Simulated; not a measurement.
Cost and result up the ladder for SiH2Me(nBu) (C₅H₁₄Si) (20 atoms). Total charge 0; singlet. Geometry: PBE-D4/def2-SVP.

```xyz
20

C    -2.956    0.006    1.732
C    -0.345    0.148    0.011
C     0.650   -0.551   -0.931
C     1.784    0.348   -1.451
C     2.740    0.855   -0.369
Si   -1.778   -0.948    0.600
H    -2.534   -1.470   -0.599
H    -1.223   -2.146    1.334
H    -3.391    0.879    1.205
H    -2.425    0.379    2.632
H    -3.792   -0.638    2.073
H    -0.782    1.041   -0.490
H     0.173    0.534    0.917
H     1.094   -1.431   -0.414
H     0.097   -0.966   -1.802
H     2.362   -0.217   -2.214
H     1.339    1.214   -1.991
H     3.557    1.465   -0.803
H     2.221    1.488    0.380
H     3.209    0.011    0.180
```

The program on 4 threads of Arm Neoverse V1 on a shared host. Times are rough, and most runs start from the orbitals of an earlier one. CAM-B3LYP-D4/def2-TZVP serves as the yardstick here, not as an exact answer. Differences are given only for rows in sets of like size (and for xTB, whose basis is part of the method), since another set adds its own error. Binding counts from free atoms at the same level (C triplet, Si triplet, H doublet; other spins of the atoms weren't run), without zero-point energy or a counterpoise term.

LC-ωPBE has ω = 0.4 bohr⁻¹. Correlated methods freeze 10 core orbitals. The rows differ in basis, and correlated rows in double-zeta sets carry the largest basis error. Another isomer (singlet) lies 0.90 eV lower at PBE0-D4/def2-TZVP; other spin states weren't run for this one.

Correlated methods converge slowly with the basis, most of all in double-zeta sets.

| level | functions | wall time | binding energy per atom (eV) | difference from CAM-B3LYP-D4/def2-TZVP (eV) |
| --- | --- | --- | --- | --- |
| PBE-D4/def2-SVP | 158 | 1.6 s | 3.99 | – |
| PBE0-D4/def2-SVP | 158 | 2.3 s | 3.97 | – |
| PBE-D4/def2-TZVP (with forces) | 276 | 3.8 s | 3.97 | 0.03 |
| LC-ωPBE/def2-TZVP | 276 | 4.1 s | 3.91 | -0.03 |
| MP2/def2-TZVP | 276 | 4.5 s | 3.81 | -0.13 |
| PBE0-D4/def2-TZVP | 276 | 5.5 s | 3.94 | 0.00 |
| CAM-B3LYP-D4/def2-TZVP | 276 | 5.5 s | 3.94 | 0.00 |
| r2SCAN-D4/def2-TZVP | 276 | 6 s | 3.93 | -0.01 |
| CCSD(T)/def2-SVP | 158 | 40 s | 3.77 | – |
